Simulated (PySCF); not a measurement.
**Peak assignment**

Numbering as in the mapped SMILES `[CH3:1]/[C:2](=[N:3]\[N:4]([CH3:5])[CH3:6])[C:7]([CH3:8])([CH3:9])[CH3:10]` (H(Xn): hydrogen on atom n).

Method: PBE0-D3(BJ)/def2-SVP geometry, NMR shieldings at KT3/pcSseg-1/GIAO, in PySCF 2.14 (one computed conformer, one averaged value for each set of equivalent atoms, no relativistic terms, gas phase).

Scale: $^{13}$C (182.31 ppm) and $^{1}$H (31.32 ppm) vs TMS (reference shieldings calculated alike).

Task: Assign these signals to the numbered atoms. $^{13}$C{$^{1}$H} NMR (computed): δ 161.1 (C), 44.4 (CH3), 40.8 (C), 28.7 (CH3), 12.4 (CH3).

Result: 
```tsv
δ (ppm)	atoms	environment	reason
161.1	C2	C=N carbon	–
44.4	C5/C6	methyl carbon bonded to N	the inductive effect lowers its shielding
40.8	C7	quaternary sp3 carbon	saturated and bonded to C and H only
28.7	C8/C9/C10	methyl carbon	a saturated carbon with 1 carbon neighbour and no heteroatom attached
12.4	C1	methyl carbon	–
```

Task: Assign these signals to the numbered atoms. $^{1}$H NMR (300 MHz, computed): δ 2.33 (s, 6H), 1.93 (s, 3H), 1.08 (s, 9H).

Result: 
2.33 → H(C5)/H(C6), hydrogen on a methyl carbon bonded to N: its carbon carries N, hence the downfield position
1.93 → H(C1), hydrogen on a methyl carbon
1.08 → H(C8)/H(C9)/H(C10), hydrogen on a methyl carbon

Shifts are as computed, not scaled to solution data. Of 1313 compounds with measured shifts, 239 miss one by over three times the rms of a fit or turn the order of signals round; such compounds aren't used in these exercises. Multiplicities follow the n + 1 count of equivalent neighbours, as no J values were calculated; m marks all less simple cases, F and P coupling included.

Time and hardware: the KT3/pcSseg-1 NMR shielding run behind this (28 atoms in its input) took 97 s (wall time) on one thread of Arm Neoverse V1, with a peak memory of 0.96 GiB. The host was shared with other jobs.
